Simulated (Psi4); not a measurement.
technetium atom (Tc), sextet (core potentials on Tc).

Here is a job for Psi4.
```
memory 2 GB

molecule {
0 6
  Tc    0.00000000    0.00000000    0.00000000
}

set basis def2-svp
set reference uks

energy('pbe')
print_variables()
```

Task: What <S^2> does PBE/def2-SVP (Psi4) give?

Result: 8.758

Task: What is the computed total energy (PBE/def2-SVP)?

Result: -80.6950 Eh

These values belong to the state on which the SCF converged, which isn't shown to be the lowest.
